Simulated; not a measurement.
`[CH3][In]([CH3])[SiH3]` and `CB(C)[SiH3]` differ in one element.

PBE0-D4/def2-TZVP geometries, multiplicity 1.

Elements past krypton have def2 core potentials.

| property | `[CH3][In]([CH3])[SiH3]` |
| --- | --- |
| HOMO energy (PBE0/def2-TZVPP) / eV | -6.86 |
| HOMO energy (B3LYP/def2-TZVPP) / eV | -6.66 |
| HOMO–LUMO gap (B3LYP/def2-TZVPP) / eV | 4.86 |
| LUMO energy (PBE/def2-TZVPP) / eV | -2.27 |
| HOMO energy (ωB97M-V/def2-TZVPP) / eV | -8.87 |
| HOMO–LUMO gap (PBE/def2-TZVPP) / eV | 3.58 |

Question: Give the same properties after the change, and the shifts. (An estimate is asked.)

Answer: Computed: 
| property | `CB(C)[SiH3]` | shift |
| --- | --- | --- |
| HOMO energy (PBE0/def2-TZVPP) / eV | -7.59 | -0.73 |
| HOMO energy (B3LYP/def2-TZVPP) / eV | -7.42 | -0.76 |
| HOMO–LUMO gap (B3LYP/def2-TZVPP) / eV | 5.93 | 1.07 |
| LUMO energy (PBE/def2-TZVPP) / eV | -2.28 | -0.01 |
| HOMO energy (ωB97M-V/def2-TZVPP) / eV | -9.74 | -0.87 |
| HOMO–LUMO gap (PBE/def2-TZVPP) / eV | 4.12 | 0.54 |

With PBE0 the HOMO falls by 0.73 eV and the LUMO rises by 0.23 eV, so the gap widens by about 0.96 eV. PBE moves the HOMO by -0.55 eV and ωB97M-V by -0.87 eV.

Positive LUMOs are unbound, so they and the gaps depend on the basis.

B3LYP here is the variant with VWN-RPA as its local correlation; programs differ in this.

Wall times of runs on species here (13 atoms): PBE0-D4/def2-TZVPP single point (2 runs), 1.7 to 2.2 s each; B97M-V/def2-TZVPP single point (2 runs), 4.3 to 7 s each; PBE0-D4/def2-TZVP relaxation (2 runs), 11 to 44 s each; PBE0-D4/def2-TZVP vibrational analysis (2 runs), 1.7 to 1.8 min each. They ran on 4 threads of AMD EPYC 9R45 or Arm Neoverse V2. The hosts were shared, so the times are rough. The program was a development build.
